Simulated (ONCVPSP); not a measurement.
# Scattering properties, ONCV potential for zinc (Zn)

```
Element                 : Zn
Generator               : ONCVPSP 4.0.1
Type                    : optimised norm-conserving Vanderbilt (ONCV)
Functional              : PBEsol
Relativity              : scalar-relativistic
Frozen core             : [Ne]
Valence charge          : 20
Reference configuration : 3s2 3p6 3d9 (charge +3)
Partial waves           : 3s: rc 0.70 bohr, ncon 3, nbas 6, qcut 8.1 1/bohr, 2 projectors, debl 1.9 Ha; 3p: rc 0.70 bohr, ncon 5, nbas 9, qcut 9.7 1/bohr, 2 projectors, debl 0.7 Ha; 3d: rc 1.35 bohr, ncon 4, nbas 8, qcut 11.9 1/bohr, 2 projectors, debl 1.8 Ha
Local potential         : polynomial inside 0.55 bohr (lpopt 3, dvloc0 2 Ha)
Core correction         : none
```

In the s channel the program set the typed energies aside and used -6.274, 0.250 Ha. In the p channel the program set the typed energies aside and used -4.589, 0.250 Ha. In the d channel the program set the typed energies aside and used -1.863, 0.250 Ha.

The phase is arctan(r·R′/R) of the radial function R(r), unwrapped; energies in Ha, scanned from -8 to 5 Ha. A pole is an energy at which the radial function vanishes at the test radius. The pseudo phase is shifted by a multiple of π to meet the all-electron one at the reference energy, and phase errors are pseudo minus all-electron; the curves can meet again beyond the range given. Levels narrower than the energy grid can be missing from the lists of poles.

| channel | radius (bohr) | reference energy (Ha) | poles, all-electron | poles, pseudo | unbroken range about the reference energy with phases within 0.05 rad | phase error 1 Ha above the reference energy (rad) |
| --- | --- | --- | --- | --- | --- | --- |
| s | 0.71 | -6.27 | 4.00 | 3.99 | the whole range | +0.000 |
| p | 0.71 | -4.59 | 4.88 | 4.88 | the whole range | +0.000 |
| d | 1.37 | -1.86 | -1.33 | -1.33 | the whole range | -0.000 |

Phases in the s channel:

```json
{"E (Ha)": "-7.96", "all-electron": "-0.797", "pseudo": "-0.797"}
{"E (Ha)": "-7.24", "all-electron": "-0.931", "pseudo": "-0.931"}
{"E (Ha)": "-6.52", "all-electron": "-1.038", "pseudo": "-1.038"}
{"E (Ha)": "-5.80", "all-electron": "-1.125", "pseudo": "-1.125"}
{"E (Ha)": "-5.08", "all-electron": "-1.196", "pseudo": "-1.196"}
{"E (Ha)": "-4.36", "all-electron": "-1.254", "pseudo": "-1.254"}
{"E (Ha)": "-3.64", "all-electron": "-1.303", "pseudo": "-1.303"}
{"E (Ha)": "-2.92", "all-electron": "-1.345", "pseudo": "-1.345"}
{"E (Ha)": "-2.20", "all-electron": "-1.381", "pseudo": "-1.381"}
{"E (Ha)": "-1.48", "all-electron": "-1.412", "pseudo": "-1.412"}
{"E (Ha)": "-0.76", "all-electron": "-1.440", "pseudo": "-1.440"}
{"E (Ha)": "-0.04", "all-electron": "-1.465", "pseudo": "-1.465"}
{"E (Ha)": "0.68", "all-electron": "-1.487", "pseudo": "-1.487"}
{"E (Ha)": "1.40", "all-electron": "-1.508", "pseudo": "-1.508"}
{"E (Ha)": "2.12", "all-electron": "-1.527", "pseudo": "-1.527"}
{"E (Ha)": "2.84", "all-electron": "-1.544", "pseudo": "-1.544"}
{"E (Ha)": "3.56", "all-electron": "-1.561", "pseudo": "-1.561"}
{"E (Ha)": "4.28", "all-electron": "-1.577", "pseudo": "-1.577"}
{"E (Ha)": "5.00", "all-electron": "-1.592", "pseudo": "-1.592"}
```

Time and hardware: the ONCVPSP run behind this took 5.7 s (wall time) on one thread (processor not recorded).
